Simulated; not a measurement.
One change: `COB(N)S` becomes `NB(S)Cl`.

PBE0-D4/def2-TZVP geometries, multiplicity 1. Each molecule was computed in one conformer, which needn't be the lowest.

```
                                                                                  property  `COB(N)S`
                                                     HOMO–LUMO gap (B3LYP/def2-TZVPP) / eV       7.15
                                                      HOMO–LUMO gap (PBE0/def2-TZVPP) / eV       7.72
ideal-gas entropy at 298 K and 1 bar (rigid rotor, harmonic PBE0-D4/def2-TZVP) / J/(mol·K)        347
                                                     LUMO energy (ωB97M-V/def2-TZVPP) / eV       2.15
                                            size of the dipole moment (PBE/def2-TZVPP) / D       1.02
                                            zero-point energy (PBE0-D4/def2-TZVP) / kJ/mol      219.8
```

(1) What does the change do to each property? (Best estimate.)

Results:

(1) The calculation gave: 
```
                                                                                  property  `NB(S)Cl`   shift
                                                     HOMO–LUMO gap (B3LYP/def2-TZVPP) / eV       7.23    0.08
                                                      HOMO–LUMO gap (PBE0/def2-TZVPP) / eV       7.81    0.09
ideal-gas entropy at 298 K and 1 bar (rigid rotor, harmonic PBE0-D4/def2-TZVP) / J/(mol·K)        308     -39
                                                     LUMO energy (ωB97M-V/def2-TZVPP) / eV       1.84   -0.31
                                            size of the dipole moment (PBE/def2-TZVPP) / D       3.24    2.22
                                            zero-point energy (PBE0-D4/def2-TZVP) / kJ/mol      111.5  -108.3
```

With PBE0 the HOMO falls by 0.45 eV and the LUMO falls by 0.35 eV, so the gap widens by about 0.10 eV. PBE moves the HOMO by -0.49 eV and ωB97M-V by -0.41 eV. The zero-point energy changes by -108.3 kJ/mol with -12 modes. Dipoles are sizes alone; their direction can turn.

B3LYP here is the variant with VWN-RPA as its local correlation; programs differ in this.

Positive LUMOs are unbound, so they and the gaps depend on the basis.

Wall-clock times of runs on species here (7 to 11 atoms): PBE0-D4/def2-TZVPP single point (2 runs), 2.1 to 2.9 s each; B97M-V/def2-TZVPP single point (2 runs), 5.5 to 9.5 s each; wB97M-V/def2-TZVPP single point (2 runs), 7 to 11 s each; PBE0-D4/def2-TZVP relaxation (2 runs), 16 to 54 s each; PBE0-D4/def2-TZVP vibrational analysis (2 runs), 61 s to 2.3 min each. They ran on 2 to 4 threads of Arm Neoverse V1 (where recorded). Some hosts were shared, and the program was a development build.
